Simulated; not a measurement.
Calculated with an electronic-structure code (gas phase, PBE0-D4/def2-TZVP geometries, no zero-point term in ΔE). CCSD(T)/CBS adds triple-zeta CCSD(T) − MP2 to the extrapolated MP2 energy (def2 sets, frozen cores). Functionals use def2-TZVPP. B3LYP here is the variant with VWN-RPA as its local correlation; programs differ in this. Elements past krypton have def2 core potentials. For Sn outer-core shells are correlated without core-valence functions, which leaves a few kJ/mol of doubt a bond. One conformer a species, not always the lowest.

Reaction (ligand exchange at the Si–C bond): `O=CNC(F)[SiH3]` + `N=[CH][SnH3]` → `[SiH3]/N=[CH]\[SnH3]` + `O=CNCF`

`O=CNC(F)[SiH3]`:

```xyz
12

O     2.406    1.283   -0.278
C     2.093    0.138   -0.469
N     0.878   -0.406   -0.154
C    -0.123    0.312    0.545
F    -0.058    0.025    1.916
Si   -1.882   -0.098   -0.062
H     2.764   -0.598   -0.950
H     0.754   -1.393   -0.313
H     0.114    1.373    0.434
H    -2.033    0.415   -1.447
H    -2.032   -1.578   -0.059
H    -2.880    0.526    0.838
```

`N=[CH][SnH3]`:

Cartesian coordinates in Å:
```
N -1.695 -0.624 -0.289
C -0.501 -0.454 -0.671
Sn 0.873 0.553 0.654
H -2.253 -1.110 -0.996
H -0.138 -0.798 -1.651
H 0.052 0.949 2.089
H 1.463 1.961 -0.114
H 2.198 -0.477 0.977
```

`[SiH3]/N=[CH]\[SnH3]`:

Cartesian coordinates in Å:
```
Si 1.104 -1.559 0.335
N 1.410 0.136 0.564
C 0.636 1.095 0.320
Sn -1.412 1.061 -0.488
H -0.264 -1.807 -0.220
H 2.121 -2.088 -0.605
H 1.232 -2.232 1.650
H 1.003 2.113 0.530
H -1.455 0.373 -2.049
H -2.474 0.212 0.542
H -1.900 2.697 -0.579
```

`O=CNCF`:

Cartesian coordinates in Å:
```
O 1.278 0.910 1.234
C 0.170 0.444 1.280
N -0.512 -0.061 0.210
C 0.077 -0.200 -1.068
F 0.592 -1.472 -1.247
H -0.426 0.399 2.210
H -1.406 -0.488 0.382
H 0.897 0.513 -1.151
H -0.669 -0.045 -1.850
```

(1) Is it downhill or uphill in electronic energy at CCSD(T)/CBS, and by how much? (Best estimate.)

(2) What do these levels give: PBE0-D4, B3LYP-D4, ωB97M-V, PBE, PBE0, B3LYP, MP2/def2-TZVPP, CCSD/def2-TZVPP, CCSD(T)/def2-TZVPP, HF/def2-QZVPP, MP2/def2-QZVPP, CCSD/CBS(def2)? (An estimate is asked.)

Largest T1 diagnostic among the species: 0.015.

Answers

(1) The program gave: Downhill: ΔE = -0.62 eV.

(2) The calculation gave: PBE0-D4 -0.61, B3LYP-D4 -0.66, ωB97M-V -0.59, PBE -0.57, PBE0 -0.60, B3LYP -0.63, MP2/def2-TZVPP -0.67, CCSD/def2-TZVPP -0.61, CCSD(T)/def2-TZVPP -0.61, HF/def2-QZVPP -0.71, MP2/def2-QZVPP -0.68, CCSD/CBS(def2) -0.62 eV.

In def2-TZVPP, CCSD(T) changes the Hartree–Fock value by +0.09 eV (the triples alone add +0.00 eV) and MP2 changes it by +0.03 eV.

Wall-clock times of runs on species here (8 to 12 atoms): PBE0-D4/def2-TZVPP single point (4 runs), 2.6 to 3.6 s each on 2 to 4 threads; B3LYP-D4/def2-TZVPP single point (4 runs), 3.5 to 6 s each on 2 to 4 threads; wB97M-V/def2-TZVPP single point (4 runs), 9 to 13 s each on 2 to 4 threads; MP2/def2-QZVPP single point (4 runs), 18 to 28 s each on 2 to 4 threads; PBE0-D4/def2-TZVP vibrational analysis (2 runs), 99 s to 2 min each on 2 threads; CCSD(T)/def2-TZVPP single point (4 runs), 69 s to 5.6 min each on 2 to 4 threads. They ran on various AMD EPYC and Arm Neoverse processors. The hosts were shared, so the times are rough. The program was a development build.
